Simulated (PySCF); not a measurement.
- PBE0/pcSseg-1 with gauge-including orbitals
- GFN2-xTB structure
- code: PySCF 2.14.0 with density-fitted response routines
- in vacuum, a single conformation, rapidly exchanging positions averaged, no relativistic terms

References, each an isolated molecule treated in the same way: 1H (σref 31.72), 13C (σref 186.93) against TMS. Shifts are as computed. Against solution values, carbons near 30 ppm lie about +3 ppm off and those near 130 ppm about +5 ppm; carbons on Cl a further +6 ppm. Of 1211 compounds with measured shifts, 218 miss one by over three times the rms of a fit or turn the order of signals round; such compounds aren't used in these exercises. Carbons bonded to Cl come out too deshielded. OH and NH positions are gas-phase values without hydrogen bonding to other molecules.

(1) Order these molecules by the shift of their most shielded carbon-bound hydrogen, lowest δ first.
A. CNP1(=N[SiH3])C=CC=C1
B. C=C(C=C(C)C)O[SiH3]
C. FC(F)(F)c1nc(Cl)c[nH]1

(2) How many 13C and 1H signals does each give (equivalence by symmetry and fast rotation, but not about amide C–N or C=N bonds)? `[SiH3]C#C[SiH3]`, `FC(F)(F)c1nc(Cl)c[nH]1`, `C=C(C=C(C)C)O[SiH3]`, `CNP1(=N[SiH3])C=CC=C1`

Results:

(1) B (1.92 ppm, hydrogen on an allylic methyl carbon), A (2.61 ppm, hydrogen on a methyl carbon bonded to N), C (6.86 ppm, hydrogen on an aromatic CH next to a ring nitrogen).

(2) [SiH3]C#C[SiH3]: 1 C, 1 H; FC(F)(F)c1nc(Cl)c[nH]1: 4 C, 2 H; C=C(C=C(C)C)O[SiH3]: 6 C, 6 H; CNP1(=N[SiH3])C=CC=C1: 3 C, 5 H.

Run times: 4 timed runs behind this (PBE0/pcSseg-1 NMR shielding; inputs of 10 to 20 atoms) took 5.5 to 55 s of wall time each, on one thread of Arm Neoverse V1 or Intel Xeon at 2.7 GHz (where recorded). Some hosts were shared with other jobs.
